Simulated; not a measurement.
`O=COC(F)[SiH3]` + `NBN` → `NBNC=O` + `OC(F)[SiH3]`  (substitution at a C–O bond)

Calculated with an electronic-structure code (gas phase, PBE0-D4/def2-TZVP geometries, no zero-point term in ΔE). CCSD(T)/CBS adds triple-zeta CCSD(T) − MP2 to the extrapolated MP2 energy (def2 sets, frozen cores). Functionals use def2-TZVPP. B3LYP here is the variant with VWN-RPA as its local correlation; programs differ in this. Each species was taken in one conformer, which may not be the lowest.

```json
{"level": "r2SCAN-D4", "ΔE (kJ/mol)": "-1.4"}
{"level": "B3LYP-D4", "ΔE (kJ/mol)": "-2.8"}
{"level": "r2SCAN", "ΔE (kJ/mol)": "-1.7"}
{"level": "B3LYP", "ΔE (kJ/mol)": "-3.5"}
{"level": "CCSD(T)/def2-TZVPP", "ΔE (kJ/mol)": "1.1"}
{"level": "MP2/def2-QZVPP", "ΔE (kJ/mol)": "-0.3"}
{"level": "HF/CBS(def2)", "ΔE (kJ/mol)": "-1.7"}
{"level": "MP2/CBS(def2)", "ΔE (kJ/mol)": "-1.0"}
```

Q: What does CCSD(T)/CBS give? (Best estimate.)

A: The calculation gave: -0.3 kJ/mol. The listed levels differ from it by -1.1, -2.5, -1.4, -3.2, 1.4, 0.0, -1.4, -0.7 kJ/mol.

Largest T1 diagnostic among the species: 0.015.

CCSD(T)/CBS has its own doubt, a few kJ/mol and more with outer-core shells, so smaller differences from it don't rank the levels.

Wall-clock times of runs on species here (8 to 11 atoms): PBE0-D4/def2-TZVPP single point (4 runs), 2.4 to 5.5 s each; CCSD(T)/def2-TZVPP single point (4 runs), 27 s to 5.2 min each. They ran on 2 to 4 threads of Arm Neoverse N1 or Arm Neoverse V1 (where recorded). Some hosts were shared, and the program was a development build.
